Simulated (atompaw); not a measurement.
**phosphorus (P): PAW (atompaw) pseudisation with PBE, scalar-relativistic reference atom.**

atompaw 4.2.0.5 was run on this input:

```
P 15
GGA-PBE scalarrelativistic loggrid 1500 logderivrange -3 5 201
3 3 0 0 0 0
3 0 1.75
3 1 3.25
0 0 0
c
c
v
c
v
2
2.10 1.85 1.70 1.85
y
-0.75
n
y
1.65
n
y
0.3
n
custom rrkj vanderbiltortho sinc
3 0 vpsmatchnc
2.10
2.10
2.10
1.95
2.10
PWSCFOUT
UPFDX 0.0125d0 UPFXMIN -7.d0 UPFZMESH 15.d0
END
```

Command:

```bash
atompaw < P.input > P.log
```

The program printed (summary file):

```
Completed calculations for P (AE)

 Exchange-correlation type: GGA, Perdew-Burke-Ernzerhof

 Radial integration grid is logarithmic
 r0 =   5.3031253E-04 h =   7.9546880E-03   n =      1500 rmax =   8.0000000E+01

 Scalar relativistic calculation

 AEatom converged in  31 iterations
   nz     =  15.00
   delta  =       7.937300211977E-17

 All Electron Orbital energies:
  n  l      occupancy      energy
  1  0      2.0000000E+00 -1.5321357E+02
  2  0      2.0000000E+00 -1.2817022E+01
  3  0      1.7500000E+00 -1.0401621E+00
  2  1      6.0000000E+00 -9.1787878E+00
  3  1      3.2500000E+00 -4.1546665E-01

 Total energy
   Total                    :     -683.64849461736935

 ---
 Completed calculations for P (SC)

 Exchange-correlation type: GGA, Perdew-Burke-Ernzerhof

 Radial integration grid is logarithmic
 r0 =   5.3031253E-04 h =   7.9546880E-03   n =      1500 rmax =   8.0000000E+01

 Scalar relativistic calculation

 SCatom converged in   1 iterations
   nz     =  15.00
   delta  =       2.009880722380E-17

 Valence Electron Orbital energies:
  n  l      occupancy      energy
   3  0      1.7500000E+00 -1.0401621E+00
   3  1      3.2500000E+00 -4.1546665E-01

 Total energy
   Total                    :     -683.64849461871631
   Valence                  :      -54.98640328428830

 PAW parameters:
       lmax =            2
         rc =    2.1095813147687421
        irc =         1043
   rc_shape =    1.8574050333834640
    rc_vloc =    1.7017424446380727
    rc_core =    1.8574050333834640
   Vloc: VPS match (norm-conservation) with l= 3;e=   0.0000E+00
   Projector type: RRKJ pseudization + Vanderbilt ortho.
   Sinc^2 compensation charge shape zeroed at   1.8574E+00

 Number of basis functions     5
 No.   n  nodes  l      Energy         Cp coeff         Occ
  1    3    2    0   -0.1040162E+01  0.8323943E+03  0.1750000E+01
  2  999    3    0   -0.7500000E+00  0.2411297E+03  0.0000000E+00
  3    3    1    1   -0.4154666E+00  0.5031472E+02  0.3250000E+01
  4  999    2    1    0.1650000E+01  0.2012512E-01  0.0000000E+00
  5  999    0    2    0.3000000E+00 -0.1629204E+02  0.0000000E+00

 Eigenvalues of overlap operator (in the basis of projectors):
    1        2.23585149E-03
    2        1.49904859E-01
    3        1.42438868E+01
    4        2.74786547E+02
    5        4.91234658E+02

 Orbital leakage outside PAW augmentation regions
   orb  is_core?  %out_of_sphere
   1 0    T           0.00
   2 0    T           0.00
   3 0    F          33.09
   2 1    T           0.01
   3 1    F          53.07

 Summary of PAW energies
   Total valence energy     :    -54.98637404243463
   Smooth energy            :      7.30124595106582
   One center               :    -62.28761999350046
   Smooth kinetic           :      5.48450752073765
   Vloc energy              :     -2.45133614624680
   Smooth exch-corr         :     -3.74281407134516
   One-center xc            :    -42.21626303811100
```

The run took about 1.3 s on one core of a shared server CPU.
